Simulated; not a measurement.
Reactions of H$_{3}$ISn (`[SnH3][I]`).

Isolated molecules relaxed with PBE0-D4/def2-TZVP; ΔE leaves out vibrations. CCSD(T)/CBS adds triple-zeta CCSD(T) − MP2 to the extrapolated MP2 energy (def2 sets, frozen cores). This one scheme is used for every species, atoms too. Double bonds are as drawn, so ΔE can hold a change between cis and trans. DFT in def2-TZVPP. Open shells (•) are unrestricted, without spin–orbit coupling. Spin–orbit coupling would lower the free atoms: strongly for I. Elements past krypton have def2 core potentials. Bonds to I, Sn are less sure, by a few kJ/mol each and by 10 to 20 or more in all where they break to atoms, as the def2 sets lack core-valence functions. One conformer a species, not always the lowest.

| reaction | r2SCAN-D4 (kJ/mol) |
| --- | --- |
| `[SnH3][I]` + `O=CO` → `O=C[O][SnH3]` + HI | 65 |
| `[SnH3][I]` + `CCOC(F)F` → `CC[O][SnH3]` + `FC(F)I` | 147 |
| `[SnH3][I]` + `[AlH2][SH]` → `[AlH2][S][SnH3]` + HI | 45 |
| `[SnH3][I]` + `OCF` → `FC[O][SnH3]` + HI | 88 |
| `[SnH3][I]` + `C/C(Cl)=N\[SiH3]` → `[Cl][SnH2][I]` + `C/C=N\[SiH3]` | -103 |
| `[SnH3][I]` + `CC1=NC1` → `CC1=N[CH]1[SnH3]` + HI | 141 |
| `[SnH3][I]` + `C[SiH2]N` → `C[SiH2][NH][SnH3]` + HI | 112 |
| `[SnH3][I]` + `BC(F)[SiH2]F` → `F[SiH2][CH](F)[SnH3]` + `BI` | 90 |
| `[SnH3][I]` + `CC[BH][AlH][CH3]` → `CC[BH][SnH3]` + `[CH3][AlH][I]` | -87 |
| `[SnH3][I]` → I• + `[SnH3]`• | 297 |

(1) Give the CCSD(T)/CBS values in the same order. (An estimate is asked.)

Largest T1 diagnostic: 0.017, for `O=C[O][SnH3]`.

Results:

(1) Computed: 67, 146, 46, 91, -116, 140, 108, 81, -86, 324 kJ/mol.

Wall times of runs on species here (2 to 15 atoms): PBE0-D4/def2-TZVPP single point (25 runs), 0.35 to 5.5 s each; PBE0-D4/def2-TZVP vibrational analysis (21 runs), 3.6 s to 3.2 min each. They ran on 2 to 4 threads of various AMD EPYC, Arm Neoverse and Intel Xeon processors (where recorded). Some hosts were shared, and the program was a development build.
